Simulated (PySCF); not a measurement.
Screening by computed properties: pick the candidate that meets the target.

Species are written as SMILES; each is one conformer at its optimised geometry, gas phase (atoms past krypton carry core potentials, spin–orbit coupling is left out). Electronic properties by PySCF.

Question: Wanted: lowest singlet excitation between 4.5 eV and 5.2 eV (TDDFT B3LYP/def2-SVPD) and HOMO–LUMO gap below 7 eV (B3LYP/def2-SVPD), at PBE0-D3(BJ)/def2-SVP geometries. Which candidate meets both?
A. `C1[C@H]2C[P@](CC2)(C1)=N`
B. `C=C[Si](C=C)(C=C)[Si](C)(C)C`
C. `CC(C)(C)[Si](Cl)(Cl)Cl`
D. `[O+]#[C-]->[Ni](<-[AsH3])(<-[AsH3])<-[C-]#[O+]`
E. `C[Te](C)(I)I`

Answer: B. Computed values:
```csv
species,lowest singlet excitation,HOMO–LUMO gap
C[Te](C)(I)I,3.33 eV,4.02 eV
[O+]#[C-]->[Ni](<-[AsH3])(<-[AsH3])<-[C-]#[O+],3.81 eV,5.15 eV
C=C[Si](C=C)(C=C)[Si](C)(C)C,5.15 eV,5.92 eV
C1[C@H]2C[P@](CC2)(C1)=N,5.32 eV,6.04 eV
CC(C)(C)[Si](Cl)(Cl)Cl,7.03 eV,7.86 eV
```

Question: Wanted: lowest triplet excitation (Tamm–Dancoff) between 4.7 eV and 6 eV (TDA B3LYP/def2-SVPD) and static isotropic polarisability below 150 au (B3LYP/def2-SVPD), at PBE0-D3(BJ)/def2-SVP geometries. Which candidate meets both?
A. `C=C[Si](C=C)(C=C)[Si](C)(C)C`
B. `CC(C)(C)[Si](Cl)(Cl)Cl`
C. `C1[C@H]2C[P@](CC2)(C1)=N`
D. `[O+]#[C-]->[Ni](<-[AsH3])(<-[AsH3])<-[C-]#[O+]`
E. `C[Te](C)(I)I`

Answer: C. Computed values:
```
                                       species  lowest triplet excitation (Tamm–Dancoff)  static isotropic polarisability
                                  C[Te](C)(I)I                                   2.68 eV                         171.6 au
[O+]#[C-]->[Ni](<-[AsH3])(<-[AsH3])<-[C-]#[O+]                                   3.35 eV                         129.8 au
                  C=C[Si](C=C)(C=C)[Si](C)(C)C                                   4.16 eV                         168.6 au
                      C1[C@H]2C[P@](CC2)(C1)=N                                   5.19 eV                          96.6 au
                        CC(C)(C)[Si](Cl)(Cl)Cl                                   6.65 eV                         113.4 au
```

Time and hardware: 5 timed runs behind this (TDDFT B3LYP/def2-SVPD; inputs of 11 to 29 atoms) took 58 s to 5.8 min of wall time each (median 91 s), on 1 to 2 threads of various AMD EPYC, Arm Neoverse and Intel Xeon processors. The hosts were shared with other jobs.
